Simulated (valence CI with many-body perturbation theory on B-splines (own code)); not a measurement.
# Ac LXXV: electric-dipole lines

Method: configuration interaction combined with many-body perturbation theory (CI+MBPT): five valence electrons over a frozen Dirac-Fock core [Ne], a basis of 9 s, 9 p, 8 d, 6 f, 3 g, 1 h functions for each j, with the one-electron correlation potential Σ1, the two-electron term Σ2, the three-electron term Σ3, Breit, model QED; selected CI, second order for the rest (own B-spline code, finite nucleus).

The last digits are not significant, and no measured levels were compared; by estimate large intervals hold to a few tenths of a per cent, small ones and those within an open d or f shell to about a per cent. Among the levels kept, up to 620 cm⁻¹ of a level comes from second order outside the variational space, and about a tenth of that is noise between levels of different J, which matters for small intervals.

Lines 201 to 246 of 246 in falling wavelength, among levels below 127.36 Ry, chosen from the strongest by gf and those to the six lowest levels. Wavelengths and rates use the calculated energies. Electric multipoles are in the length gauge, E1 and E2 with the static RPA response of the core. Weak lines are less certain than strong ones. Lines between different terms over intervals too small for the method are left out, as are lines whose strength nearly cancels. The highest levels of a list are the least certain.

Levels are named by their leading jj configuration (3d3/2^4 stands for four electrons in 3d with j = 3/2), which in mixed levels can hold well under half, so a name can repeat and another be missing. Letters in brackets count levels of one name in rising energy.

| λ vac (nm) | Upper | Lower | A (s⁻¹) | S (a.u.) with core polarisation | S without |
| --- | --- | --- | --- | --- | --- |
| 1.131 | (3s 3p1/2^2 3p3/2 3d5/2) J=5/2 [a] | (3s^2 3p1/2^2 3d5/2) J=5/2 | 1.01e+12 | 4.32e-03 | 4.37e-03 |
| 1.131 | (3s 3p1/2^2 3p3/2^2) J=5/2 | (3s^2 3p1/2^2 3p3/2) J=3/2 | 1.58e+12 | 6.78e-03 | 6.86e-03 |
| 1.129 | (3s 3p1/2^2 3p3/2 3d3/2) J=1/2 [a] | (3s^2 3p1/2^2 3d3/2) J=3/2 | 3.10e+10 | 4.41e-05 | 4.47e-05 |
| 1.122 | (3s 3p1/2^2 3p3/2 3d5/2) J=7/2 [a] | (3s^2 3p1/2^2 3d5/2) J=5/2 | 1.86e+11 | 1.04e-03 | 1.05e-03 |
| 1.117 | (3s 3p1/2^2 3p3/2 3d5/2) J=3/2 [a] | (3s^2 3p1/2^2 3d5/2) J=5/2 | 7.33e+11 | 2.02e-03 | 2.04e-03 |
| 1.103 | (3s 3p1/2^2 3p3/2 3d5/2) J=7/2 [b] | (3s^2 3p1/2^2 3d5/2) J=5/2 | 4.59e+12 | 2.44e-02 | 2.46e-02 |
| 1.100 | (3s 3p1/2^2 3p3/2 3d3/2) J=3/2 [b] | (3s^2 3p1/2^2 3d3/2) J=3/2 | 2.52e+12 | 6.62e-03 | 6.70e-03 |
| 1.098 | (3s 3p1/2^2 3p3/2^2) J=3/2 | (3s^2 3p1/2^2 3p3/2) J=3/2 | 2.83e+12 | 7.40e-03 | 7.48e-03 |
| 1.092 | (3s 3p1/2^2 3p3/2^2) J=1/2 | (3s^2 3p1/2^2 3p3/2) J=3/2 | 2.80e+12 | 3.60e-03 | 3.65e-03 |
| 1.091 | (3s 3p1/2^2 3p3/2 3d3/2) J=5/2 [b] | (3s^2 3p1/2^2 3d3/2) J=3/2 | 3.21e+12 | 1.24e-02 | 1.25e-02 |
| 1.087 | (3s 3p1/2^2 3p3/2 3d5/2) J=5/2 [b] | (3s^2 3p1/2^2 3d5/2) J=5/2 | 1.39e+12 | 5.30e-03 | 5.36e-03 |
| 1.083 | (3s 3p1/2^2 3p3/2 3d5/2) J=3/2 [b] | (3s^2 3p1/2^2 3d5/2) J=5/2 | 3.24e+12 | 8.13e-03 | 8.22e-03 |
| 1.083 | (3s 3p1/2^2 3p3/2 3d3/2) J=1/2 [b] | (3s^2 3p1/2^2 3d3/2) J=3/2 | 5.78e+12 | 7.24e-03 | 7.33e-03 |
| 1.082 | (3s^2 3p1/2 3p3/2 3d3/2) J=5/2 [a] | (3s^2 3p1/2^2 3p3/2) J=3/2 | 1.27e+09 | 4.78e-06 | 4.85e-06 |
| 1.079 | (3s^2 3p1/2 3d3/2 3d5/2) J=7/2 [a] | (3s^2 3p1/2^2 3d5/2) J=5/2 | 3.18e+11 | 1.58e-03 | 1.60e-03 |
| 1.077 | (3s^2 3p1/2 3p3/2 3d3/2) J=1/2 [a] | (3s^2 3p1/2^2 3p3/2) J=3/2 | 3.25e+09 | 4.01e-06 | 4.04e-06 |
| 1.076 | (3s^2 3p1/2 3p3/2 3d3/2) J=3/2 [a] | (3s^2 3p1/2^2 3p3/2) J=3/2 | 1.58e+12 | 3.89e-03 | 3.94e-03 |
| 1.074 | (3s^2 3p1/2 3d3/2 3d5/2) J=5/2 [a] | (3s^2 3p1/2^2 3d5/2) J=5/2 | 8.89e+11 | 3.26e-03 | 3.30e-03 |
| 1.067 | (3s^2 3p1/2 3d3/2 3d5/2) J=3/2 [a] | (3s^2 3p1/2^2 3d5/2) J=5/2 | 1.49e+11 | 3.56e-04 | 3.61e-04 |
| 1.060 | (3s^2 3p1/2 3d3/2^2) J=5/2 | (3s^2 3p1/2^2 3d3/2) J=3/2 | 1.39e+13 | 4.91e-02 | 4.97e-02 |
| 1.033 | (3s^2 3p1/2 3p3/2 3d3/2) J=5/2 [b] | (3s^2 3p1/2^2 3p3/2) J=3/2 | 1.50e+13 | 4.88e-02 | 4.94e-02 |
| 1.022 | (3s^2 3p1/2 3d3/2 3d5/2) J=5/2 [b] | (3s^2 3p1/2^2 3d5/2) J=5/2 | 2.53e+13 | 7.99e-02 | 8.09e-02 |
| 1.020 | (3s^2 3p1/2 3d3/2 3d5/2) J=7/2 [b] | (3s^2 3p1/2^2 3d5/2) J=5/2 | 2.08e+13 | 8.68e-02 | 8.79e-02 |
| 1.019 | (3s^2 3p1/2 3p3/2 3d3/2) J=1/2 [b] | (3s^2 3p1/2^2 3p3/2) J=3/2 | 2.15e+13 | 2.25e-02 | 2.28e-02 |
| 1.016 | (3s^2 3p1/2 3p3/2 3d3/2) J=3/2 [b] | (3s^2 3p1/2^2 3p3/2) J=3/2 | 3.21e+13 | 6.64e-02 | 6.72e-02 |
| 1.014 | (3s^2 3p1/2 3d3/2^2) J=1/2 | (3s^2 3p1/2^2 3d3/2) J=3/2 | 2.04e+13 | 2.10e-02 | 2.13e-02 |
| 1.013 | (3s^2 3p1/2 3d3/2 3d5/2) J=3/2 [b] | (3s^2 3p1/2^2 3d5/2) J=5/2 | 2.56e+13 | 5.25e-02 | 5.32e-02 |
| 1.010 | (3s^2 3p1/2 3d3/2^2) J=3/2 | (3s^2 3p1/2^2 3d3/2) J=3/2 | 3.23e+13 | 6.57e-02 | 6.65e-02 |
| 0.9502 | (3s 3p1/2^2 3p3/2 3d5/2) J=5/2 [a] | (3s^2 3p1/2^2 3d3/2) J=3/2 | 3.58e+08 | 9.10e-07 | 9.20e-07 |
| 0.9404 | (3s 3p1/2^2 3p3/2 3d5/2) J=3/2 [a] | (3s^2 3p1/2^2 3d3/2) J=3/2 | 3.03e+11 | 4.98e-04 | 5.04e-04 |
| 0.9204 | (3s 3p1/2^2 3p3/2 3d5/2) J=1/2 | (3s^2 3p1/2^2 3d3/2) J=3/2 | 1.96e+10 | 1.51e-05 | 1.52e-05 |
| 0.9190 | (3s 3p1/2^2 3p3/2 3d5/2) J=5/2 [b] | (3s^2 3p1/2^2 3d3/2) J=3/2 | 2.97e+08 | 6.84e-07 | 6.96e-07 |
| 0.9163 | (3s 3p1/2^2 3p3/2 3d5/2) J=3/2 [b] | (3s^2 3p1/2^2 3d3/2) J=3/2 | 1.12e+10 | 1.70e-05 | 1.72e-05 |
| 0.9152 | (3s^2 3p1/2 3p3/2 3d5/2) J=3/2 [a] | (3s^2 3p1/2^2 3p3/2) J=3/2 | 8.18e+10 | 1.24e-04 | 1.25e-04 |
| 0.9123 | (3s^2 3p1/2 3p3/2 3d5/2) J=5/2 [a] | (3s^2 3p1/2^2 3p3/2) J=3/2 | 2.21e+10 | 4.96e-05 | 5.02e-05 |
| 0.9093 | (3s^2 3p1/2 3d3/2 3d5/2) J=5/2 [a] | (3s^2 3p1/2^2 3d3/2) J=3/2 | 1.09e+09 | 2.43e-06 | 2.47e-06 |
| 0.9046 | (3s^2 3p1/2 3d3/2 3d5/2) J=3/2 [a] | (3s^2 3p1/2^2 3d3/2) J=3/2 | 6.13e+10 | 8.96e-05 | 9.07e-05 |
| 0.9021 | (3s^2 3p1/2 3d3/2 3d5/2) J=1/2 | (3s^2 3p1/2^2 3d3/2) J=3/2 | 5.13e+07 | 3.71e-08 | 3.74e-08 |
| 0.8982 | (3s^2 3p1/2 3p3/2 3d5/2) J=5/2 [b] | (3s^2 3p1/2^2 3p3/2) J=3/2 | 6.52e+08 | 1.40e-06 | 1.41e-06 |
| 0.8884 | (3s^2 3p1/2 3p3/2 3d5/2) J=3/2 [b] | (3s^2 3p1/2^2 3p3/2) J=3/2 | 7.29e+10 | 1.01e-04 | 1.02e-04 |
| 0.8859 | (3s^2 3p1/2 3p3/2 3d5/2) J=1/2 | (3s^2 3p1/2^2 3p3/2) J=3/2 | 1.39e+11 | 9.57e-05 | 9.68e-05 |
| 0.8723 | (3s^2 3p1/2 3d3/2 3d5/2) J=5/2 [b] | (3s^2 3p1/2^2 3d3/2) J=3/2 | 3.70e+09 | 7.27e-06 | 7.35e-06 |
| 0.8651 | (3s^2 3p1/2 3d3/2 3d5/2) J=3/2 [b] | (3s^2 3p1/2^2 3d3/2) J=3/2 | 2.76e+10 | 3.53e-05 | 3.57e-05 |
| 0.7355 | (3s 3p1/2^2 3d3/2^2) J=3/2 | (3s^2 3p1/2^2 3p3/2) J=3/2 | 5.16e+06 | 4.05e-09 | 4.27e-09 |
| 0.7298 | (3s 3p1/2^2 3d3/2^2) J=5/2 | (3s^2 3p1/2^2 3p3/2) J=3/2 | 9.66e+09 | 1.11e-05 | 1.13e-05 |
| 0.7183 | (3s 3p1/2^2 3d3/2^2) J=1/2 | (3s^2 3p1/2^2 3p3/2) J=3/2 | 1.31e+07 | 4.80e-09 | 4.39e-09 |

The run behind this took 2.8 min of wall time on one thread of Intel Xeon Platinum 8488C (Sapphire Rapids). The host was shared, so the time is rough.
